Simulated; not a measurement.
The numbers below are computed, except where a source is named.
Problem. Code: a radial shooting solver on a logarithmic mesh with Libxc functionals. Model: Dirac Kohn-Sham, PBE, spin-unpolarised, spherical densities, point nucleus; open shells fill j = l - 1/2 first. Each species is in its NIST ground configuration. Rank U4+, Pb4+, Th4+, Pa4+, Bi4+, Fr4+, At4+, Tl4+, Ac4+, Po4+, Ra4+, Rn4+ by Delta-SCF ionisation energy (eV), largest first.

Solution. Pb4+ 68.594, Tl4+ 66.228, Po4+ 59.639, Th4+ 58.597, Bi4+ 56.525, Ac4+ 55.947, Rn4+ 53.506, Ra4+ 53.267, Fr4+ 50.549, At4+ 50.539, U4+ 47.587, Pa4+ 45.617.

Cost: 24 timed runs behind this took 0.15 to 0.2 s of wall time each (median 0.18 s), on one thread (processor not recorded).
